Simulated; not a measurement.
The numbers below are computed, except where a source is named.
Neutral rhodium, 45 electrons, occupied as [Kr] 4d8 5s1. Level of theory: Dirac Kohn-Sham, PBE, spin-unpolarised, spherical densities, finite nucleus; open shells fill j = l - 1/2 first; Fermi nuclear charge, rms radius 4.4945 fm (a radial shooting solver on a logarithmic mesh with Libxc functionals).

Spin-orbit splittings of the eigenvalues, e(l+1/2) - e(l-1/2), with zeta = 2 splitting/(2l+1) and mean radii in bohr:

| shell | occ. | splitting (eV) | zeta (eV) | <r> j=l-1/2 | <r> j=l+1/2 |
|---|---|---|---|---|---|
| 2p | 6 | 144.6 | 96.41 | 0.1203 | 0.1252 |
| 3p | 6 | 24.88 | 16.59 | 0.3831 | 0.3938 |
| 3d | 10 | 4.906 | 1.962 | 0.3683 | 0.3718 |
| 4p | 6 | 3.894 | 2.596 | 1.061 | 1.092 |
| 4d | 8 | 0.3910 | 0.1564 | 1.578 | 1.605 |
| 5p | 0 | 0.1049 | 0.06993 | 5.160 | 5.393 |

Run time: the calculation behind this took 0.19 s (wall time) on one thread of Arm Neoverse N1. The host was shared with other jobs, which can slow a run.
